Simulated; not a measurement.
Program: an electronic-structure code.

Input file:

```yaml
crystal:
  periodic: [false, false, false]
  atoms:
    - { symbol: Si, position_ang: [-0.040525, -0.048232, -0.055012] }
    - { symbol: F, position_ang: [-0.096631, -0.367938, 1.600344] }
    - { symbol: Si, position_ang: [2.191072, 0.005354, -0.770271] }
    - { symbol: H, position_ang: [2.806874, -1.327319, -0.528712] }
    - { symbol: H, position_ang: [2.182361, 0.308953, -2.226184] }
    - { symbol: H, position_ang: [2.908908, 1.064771, -0.017786] }
    - { symbol: Cl, position_ang: [-0.920557, 1.917454, -0.346842] }
    - { symbol: H, position_ang: [-0.969802, -1.006342, -0.704936] }
basis:
  gaussian: { orbitals: "6-31G" }
hamiltonian:
  xc: { name: BHLYP }
  dispersion: d4
md:
  timestep: 0.5
  n_steps: 25
  ensemble: berendsen
  temperature: 1000.0
  initial_velocities: maxwell_boltzmann
  seed: 351705
```

Launched with:

```bash
$ dft run input.yaml --threads 1 --pin off --max-ram 2048MiB --backend cpu --events-out ev --progress --plain --runs-dir out
```

Question: Does this input run?

Answer: The input was rejected before any iteration.

```
Error: YAML parse error: error: line 20 column 13: unknown variant `berendsen`, expected one of nve, nve_milne, nvt_langevin, nvt_nose_hoover, npt_langevin
  --> <input>:20:13
   |
18 |   timestep: 0.5
19 |   n_steps: 25
20 |   ensemble: berendsen
   |             ^ unknown variant `berendsen`, expected one of nve, nve_milne, nvt_langevin, nvt_nose_hoover, npt_langevin
21 |   temperature: 1000.0
22 |   initial_velocities: maxwell_boltzmann
```

Run time: the BHLYP-D4/6-31G dynamics run behind this (8 atoms in its input) lasted 0.03 s of wall time on one thread of Intel Xeon Platinum 8488C (Sapphire Rapids). The host was shared, so the time is rough. The program was a development build.
